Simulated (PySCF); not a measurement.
**[Eu(NCS)2]+: one run**

[Eu(NCS)2]+ (singlet in the valence; each metal's 4f electrons, 6 of them, lie in its core potential, out of spins and levels). PySCF 2.14.0, RKS PBE0, Eu lcecp-1-SVP with ECP52, N def2-SVP, C def2-SVP, S def2-SVP; non-relativistic Hamiltonian with scalar-relativistic core potentials where named; density fitting; no spin-orbit coupling. Purpose: finer grid at the relaxed geometry.

```python
mol = gto.M(atom='''
Eu     0.00000     0.00000    -1.23893
N      1.72436    -0.00000    -0.02510
C      2.63210    -0.00000     0.79135
S      3.79766    -0.00000     1.82031
N     -1.72436     0.00000    -0.02510
C     -2.63210     0.00000     0.79135
S     -3.79766     0.00000     1.82031''',
    basis={'Eu': 'lcecp-1-SVP', 'N': 'def2-SVP', 'C': 'def2-SVP', 'S': 'def2-SVP'},
    ecp={'Eu': 'lcecp-1-SVP'},
    charge=1, spin=0)
mf = dft.RKS(mol, xc='PBE0')
mf.grids.atom_grid = (75, 302)  # f atoms: unpruned, at least (60, 302)
mf = mf.density_fit()  # fitting sets: Eu AutoAux, N def2-universal-JKFIT, C def2-universal-JKFIT, S def2-universal-JKFIT
mf.conv_tol = 1e-09; mf.max_cycle = 55
mf.kernel(dm0)  # dm0: converged density of the relaxed state
mf.nuc_grad_method().kernel()
```

Run from Python with OMP_NUM_THREADS=2; the lines above give its settings. Where DIIS fails, smearing, a level shift and second-order steps follow.
It took 26 s on 2 threads of Arm Neoverse V1 (shared host), with gradient, populations and further properties, from an already converged density.

(1) Where do the frontier levels lie, over both spins?

(2) What does the SCF print?

(3) What are the Mulliken charges and spins?

(4) What forces act on the atoms (eV/Å)?

An lcecp potential fixes the number of 4f electrons, so in runs with it no electron can move into or out of that shell.

## Answers

(1) HOMO -10.97 eV, LUMO -7.05 eV. The 4f levels lie in the core potential and are missing.

(2) 
```
init E= -1016.38059655716
cycle= 1 E= -1016.38059650482  delta_E= 5.23e-08  |g|= 0.000457  |ddm|= 0.000645
cycle= 2 E= -1016.38059614461  delta_E= 3.6e-07  |g|= 0.00119  |ddm|= 0.00166
cycle= 3 E= -1016.3805965668  delta_E= -4.22e-07  |g|= 3.25e-05  |ddm|= 0.0012
cycle= 4 E= -1016.38059656708  delta_E= -2.86e-10  |g|= 1.48e-06  |ddm|= 2.93e-05
Extra cycle  E= -1016.38059656708  delta_E= 2.27e-12  |g|= 1.79e-06  |ddm|= 3.42e-06
converged SCF energy = -1016.38059656708
```

(3) 
```tsv
atom	charge (e)	spin (e)
Eu1	1.438	0.000
N2	-0.334	0.000
C3	0.076	0.000
S4	0.039	0.000
N5	-0.334	0.000
C6	0.076	0.000
S7	0.039	0.000
```
The spin of the 4f electrons in the core isn't counted.

(4) 
```
Eu   0.00  0.00  0.00
N    0.00  0.00  0.01
C    0.01  0.00  0.00
S   -0.01  0.00  0.00
N    0.00  0.00  0.01
C   -0.01  0.00  0.00
S    0.01  0.00  0.00
```
Forces carry noise of the integration grid, about 0.01 to 0.03 eV/Å.
